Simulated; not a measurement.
Problem. Name a neutral molecule of Al, C, Cl and H with LUMO energy (PBE0/def2-TZVPP) between -1.35 and -1.05 eV and HOMO energy (B3LYP/def2-TZVPP) between -6.75 and -6.45 eV (PBE0-D4/def2-TZVP geometry).

Solution. `[Cl][Al]1[CH]=[CH]1` (-1.10 eV, -6.61 eV). Other molecules can fit too; these were computed, each in one conformer that needn't be the lowest.

B3LYP here is the variant with VWN-RPA as its local correlation; programs differ in this.

Wall-clock times of runs on this molecule (6 atoms): PBE0-D4/def2-TZVPP single point, 2.9 s; PBE0-D4/def2-TZVP vibrational analysis, 74 s. They ran on 2 threads of Arm Neoverse V1. The hosts were shared, and the program was a development build.
